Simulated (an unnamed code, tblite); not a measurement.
Cost and result up the ladder for InH2(NH2) (InNH4) (6 atoms). The state is a singlet with charge 0. Geometry: B3LYP-D4/def2-TZVP.

Cartesian coordinates in Å:
```
In -0.626 0.688 -0.247
H -0.180 2.270 0.249
H -2.000 0.129 -1.110
N 0.689 -0.758 0.273
H 0.573 -1.735 0.056
H 1.543 -0.593 0.780
```

The unnamed code on 4 threads of Arm Neoverse V1 on a shared host; xTB runs through tblite. Times are rough, summed over both states, and most runs start from the orbitals of an earlier one. PBE0-D4/def2-TZVP serves as the yardstick here, not as an exact answer. The other state is a triplet.

In the def2 sets In takes a core potential; there is no spin–orbit coupling. The xTB rows come from tblite. HOMO above LUMO, or a gap near zero within one spin, warns that the state may not be the lowest or that an electron is smeared out.

xTB has no spin-polarisation term.

```csv
level,functions,wall time
GFN2-xTB,17,-
GFN1-xTB,21,-
PBE-D4/def2-TZVP,105,2.1 s
PBE0-D4/def2-TZVP,105,2.6 s
r2SCAN-D4/def2-TZVP (with forces),105,6.2 s
```

(1) Estimate what each level gives for the vertical triplet (eV).

## Answers

(1) 
```json
{"level": "GFN2-xTB", "vertical triplet (eV)": "4.31", "difference from PBE0-D4/def2-TZVP (eV)": "0.07", "remarks": "–"}
{"level": "GFN1-xTB", "vertical triplet (eV)": "6.20", "difference from PBE0-D4/def2-TZVP (eV)": "1.97", "remarks": "–"}
{"level": "PBE-D4/def2-TZVP", "vertical triplet (eV)": "4.27", "difference from PBE0-D4/def2-TZVP (eV)": "0.04", "remarks": "gap within one spin near zero (triplet)"}
{"level": "PBE0-D4/def2-TZVP", "vertical triplet (eV)": "4.23", "difference from PBE0-D4/def2-TZVP (eV)": "0.00", "remarks": "–"}
{"level": "r2SCAN-D4/def2-TZVP (with forces)", "vertical triplet (eV)": "4.12", "difference from PBE0-D4/def2-TZVP (eV)": "-0.11", "remarks": "–"}
```
